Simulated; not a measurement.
Reaction (redistribution): `BC[NH][GeH3]` + `OB1CN1` → `BB1CN1` + `OC[NH][GeH3]`

Isolated molecules relaxed with PBE0-D4/def2-TZVP; ΔE leaves out vibrations. CBS: MP2 limit from def2 TZ/QZ plus the TZ coupled-cluster correction, frozen cores. Functionals use def2-TZVPP. For Ge outer-core shells are correlated without core-valence functions, which leaves a few kJ/mol of doubt a bond. Scalar relativity is left out up to krypton. Each species was taken in one conformer, which may not be the lowest.

`BC[NH][GeH3]`:

```xyz
12

B     1.021    1.367    1.353
C     0.073    0.803    0.334
N     0.381   -0.165   -0.631
Ge   -0.879   -1.344   -1.275
H     0.652    2.277    2.033
H     2.065    0.813    1.553
H    -0.860    1.330    0.128
H    -0.132    0.359    1.447
H     1.331   -0.500   -0.576
H    -0.219   -2.120   -2.422
H    -1.369   -2.322   -0.183
H    -2.065   -0.499   -1.761
```

`OB1CN1`:

```xyz
8

O     1.668    0.630    0.772
B     0.454    0.238    0.336
C    -0.592   -0.153   -0.729
N    -0.762   -0.210    0.753
H     2.243    0.918    0.060
H    -1.243    0.551   -1.246
H    -0.491   -1.106   -1.253
H    -1.279   -0.867    1.307
```

`BB1CN1`:

Cartesian coordinates in Å:
```
B -1.214 1.270 -0.466
B -0.107 0.222 0.116
C 0.576 -1.207 -0.027
N 0.925 -0.164 0.906
H -1.001 1.901 -1.462
H -2.299 1.387 0.026
H 0.114 -2.101 0.389
H 1.240 -1.391 -0.872
H 1.767 0.083 1.392
```

`OC[NH][GeH3]`:

Cartesian coordinates in Å:
```
O -1.344 0.619 -0.960
C -0.506 -0.534 -0.952
N -0.038 -0.811 0.357
Ge 1.003 0.471 1.190
H -1.579 0.827 -1.869
H -1.062 -1.403 -1.330
H 0.359 -0.366 -1.608
H -0.775 -1.177 0.945
H 2.053 0.886 0.148
H 1.660 -0.219 2.397
H 0.227 1.708 1.679
```

CCSD(T)/CBS gives +1.52 eV.

**Question.** Another level gave +1.56 eV. Which?
A. MP2/def2-TZVPP
B. CCSD(T)/def2-TZVPP
C. HF/def2-TZVPP
D. PBE-D4/def2-TZVPP

**Answer.** D. PBE-D4 1.56, CCSD(T)/def2-TZVPP 1.51, HF/def2-TZVPP 1.40, MP2/def2-TZVPP 1.60 eV.

Largest T1 diagnostic among the species: 0.015.

In def2-TZVPP, CCSD(T) changes the Hartree–Fock value by +0.11 eV (the triples alone add +0.02 eV) and MP2 changes it by +0.20 eV.

CCSD(T)/CBS has its own doubt, a few kJ/mol and more with outer-core shells, so smaller differences from it don't rank the levels.

Wall-clock times of runs on species here (8 to 12 atoms): PBE-D4/def2-TZVPP single point (4 runs), 2.4 to 2.5 s each; PBE0-D4/def2-TZVPP single point (4 runs), 2.1 to 3.1 s each; PBE0-D4/def2-TZVP relaxation (4 runs), 35 to 64 s each; PBE0-D4/def2-TZVP vibrational analysis (3 runs), 75 s to 2.5 min each; CCSD(T)/def2-TZVPP single point (4 runs), 42 s to 3.1 min each. They ran on 2 to 4 threads of Arm Neoverse V1 or Arm Neoverse V2. The hosts were shared, so the times are rough. The program was a development build.
